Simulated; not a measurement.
Results of a calculation; reference values are marked as such.
The fermium ion Fm0.5+, 99.5 electrons, occupied as [Kr] 4d10 4f14 5s1.5 5p6 5d10 5f12 6s2 6p6 7s2 (fractional occupations, a model configuration). Code: a radial shooting solver on a logarithmic mesh with Libxc functionals. Model: Dirac Kohn-Sham, PBE, spin-unpolarised, spherical densities, finite nucleus; open shells fill j = l - 1/2 first; Fermi nuclear charge, rms radius 5.89 fm (estimated from 0.836 A^(1/3) + 0.57 fm).

Unscreened Slater integrals over Kohn-Sham orbitals (hartree). Large and small components are both included.

| integral | value |
|---|---|
| F0(7s1/2,7s1/2) | 0.25505 |
| F0(7s1/2,5f7/2) | 0.32462 |
| G3(7s1/2,5f7/2) | 0.016726 |
| F0(7s1/2,5f5/2) | 0.32549 |
| G3(7s1/2,5f5/2) | 0.015419 |
| F0(7s1/2,6p3/2) | 0.31282 |
| G1(7s1/2,6p3/2) | 0.039527 |
| F0(5f7/2,5f7/2) | 0.83010 |
| F2(5f7/2,5f7/2) | 0.40671 |
| F4(5f7/2,5f7/2) | 0.26439 |
| F6(5f7/2,5f7/2) | 0.19379 |
| F0(5f7/2,5f5/2) | 0.84416 |
| F2(5f7/2,5f5/2) | 0.41431 |
| F4(5f7/2,5f5/2) | 0.26960 |
| G2(5f7/2,5f5/2) | 0.41358 |
| G4(5f7/2,5f5/2) | 0.26923 |
| G6(5f7/2,5f5/2) | 0.19747 |
| F0(5f7/2,6p3/2) | 0.62243 |
| F2(5f7/2,6p3/2) | 0.26005 |
| G2(5f7/2,6p3/2) | 0.16105 |
| G4(5f7/2,6p3/2) | 0.11910 |
| F0(5f5/2,5f5/2) | 0.85886 |
| F2(5f5/2,5f5/2) | 0.42266 |
| F4(5f5/2,5f5/2) | 0.27543 |
| F0(5f5/2,6p3/2) | 0.62793 |
| F2(5f5/2,6p3/2) | 0.25715 |
| G2(5f5/2,6p3/2) | 0.15277 |
| G4(5f5/2,6p3/2) | 0.11399 |
| F0(6p3/2,6p3/2) | 0.54039 |
| F2(6p3/2,6p3/2) | 0.29371 |

The calculation behind this took 0.23 s of wall time on one thread (processor not recorded).
